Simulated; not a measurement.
Problem. All-electron atom: Bk2+ in [Xe] 4f14 5d10 5f9.5 6s1.5 6p6 (fractional occupations, a model configuration). Calculated with a radial shooting solver on a logarithmic mesh with Libxc functionals: scalar-relativistic Kohn-Sham, r2SCAN, spin-unpolarised, spherical densities, finite nucleus; meta-GGA in the generalised Kohn-Sham scheme; Fermi nuclear charge, rms radius 5.82 fm (estimated from 0.836 A^(1/3) + 0.57 fm). Some entries of the table are withheld. Estimate them.

orbital  occ.  eigenvalue (hartree)  <r^2> (bohr^2)
1s          2             -4858.844       0.0002247
2s          2             -929.2160        0.003331
2p          6             -757.1018        0.003069
3s          2             -239.5025         0.02133
3p          6             -192.1672         0.02339
3d         10             -154.2385         0.01959
4s          2             -63.55049         0.09730
4p          6                   (1)          0.1151
4d         10             -33.56063          0.1249
4f         14             -18.62862          0.1204
5s          2             -14.81672          0.4067
5p          6                   (2)          0.5202
5d         10              -5.04856          0.7100
6s        1.5              -2.55552           2.000
6p          6              -1.41803             (3)
5f        9.5              -0.63544           1.862
7s          0              -0.52633           12.70
6d          0              -0.46730           8.214
7p          0              -0.33617           22.54

Solution. 
(1) 4p eigenvalue (hartree): -48.07436
(2) 5p eigenvalue (hartree): -9.93760
(3) 6p <r^2> (bohr^2): 3.134

Timing: the run behind this took 0.24 s of wall time on one thread (processor not recorded).
